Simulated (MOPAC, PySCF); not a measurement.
Ga6N6 cluster started as a hexagonal prism, neutral singlet in the gas phase. The multiplicity was assumed; other spin states weren't computed. The geometry has D3d symmetry (within 0.05 Å) and had no frequency check at the DFT level, so a distortion to lower symmetry isn't ruled out.

Cartesian coordinates (Å):
```xyz
12

Ga     1.7524    -0.0025     0.9684
N      1.0095     1.7429     1.0343
Ga    -0.8740     1.5167     0.9718
N     -2.0142     0.0005     1.0343
Ga    -0.8765    -1.5174     0.9684
N      1.0066    -1.7469     1.0304
N      2.0142    -0.0005    -1.0343
Ga     0.8765     1.5174    -0.9684
N     -1.0067     1.7469    -1.0304
Ga    -1.7524     0.0025    -0.9684
N     -1.0095    -1.7429    -1.0343
Ga     0.8740    -1.5167    -0.9718
```
Charge 0, multiplicity 1.

All levels are single points at this geometry (B3LYP-D3(BJ)/def2-SVP); Pople sets use spherical d functions. Orbital energies aren't observables, and empty levels follow the basis.

```tsv
level	HOMO (eV)	LUMO (eV)	gap (eV)	dipole (D)	vertical IE, Delta-SCF (eV)
PBE-D3(BJ)/def2-SVP in PySCF	-5.28	-4.93	0.35	0.00	–
ωB97X-D3(BJ)/def2-SVP in PySCF	-8.55	-2.21	6.34	0.00	–
B3LYP/6-31G* in PySCF	-6.23	-4.60	1.63	0.00	–
PBE/6-31G* in PySCF	-5.35	-5.10	0.25	0.00	–
HF/6-31G* in PySCF	-8.95	-1.03	7.91	0.00	–
AM1 in MOPAC	-10.62	-3.48	7.15	0.00	–
PM3 in MOPAC	-9.25	-3.84	5.41	0.01	–
PM6 in MOPAC	-10.19	-4.54	5.64	0.00	–
PM7 in MOPAC	-9.62	-2.29	7.33	0.00	–
```
